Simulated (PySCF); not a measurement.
Curvature of the energy in the electron number along the halogens, charge +1

Calculated with PySCF 2.14, in aug-cc-pVTZ, non-relativistic, aug-cc-pVTZ-DK, spin-free X2C, aug-cc-pVTZ-PP with ECP10MDF, ECP, aug-cc-pVTZ-DK3, spin-free X2C, aug-cc-pVTZ-PP with ECP60MDF, ECP: one orbital is emptied in steps, and each cell gives the departure of E from the straight line at half an electron, in eV (from a cubic fit). The exact functional gives zero.

| species | orbital | LDA | PBE | r2SCAN | PBE0 | BHandHLYP | LC-wPBE | wB97X | UHF |
| --- | --- | --- | --- | --- | --- | --- | --- | --- | --- |
| F+ | 2p beta | -2.29 | -2.24 | -1.98 | -1.55 | -0.90 | -0.89 | -0.89 | 0.51 |
| Cl+ | 3p beta | -1.41 | -1.36 | -1.24 | -0.96 | -0.61 | -0.23 | -0.35 | 0.25 |
| Br+ | 4p beta | -1.26 | -1.21 | -1.10 | -0.86 | -0.56 | -0.15 | -0.32 | 0.20 |
| I+ | 5p beta | -1.09 | -1.04 | -0.95 | -0.74 | -0.49 | -0.06 | -0.25 | 0.17 |
| At+ | 6p beta | -1.03 | -1.00 | -0.89 | -0.71 | -0.48 | -0.04 | -0.23 | 0.15 |

Question: How does the mean departure depend on the functional?

Answer: LDA -1.42 eV; PBE -1.37 eV; r2SCAN -1.23 eV; PBE0 -0.97 eV; BHandHLYP -0.61 eV; LC-wPBE -0.27 eV; wB97X -0.41 eV; UHF 0.26 eV. Semilocal functionals are convex (delocalisation error), Hartree-Fock is concave or straight, and exact exchange removes curvature roughly in proportion to its share, so among the functionals the range-separated hybrids usually come closest to zero.

No spin-orbit coupling is included.

Run times: 24 of the runs behind this (PySCF) took 0.41 to 11 s of wall time each (median 1.9 s), on one thread of Arm Neoverse V1 or Arm Neoverse V2. The hosts were shared with other jobs.
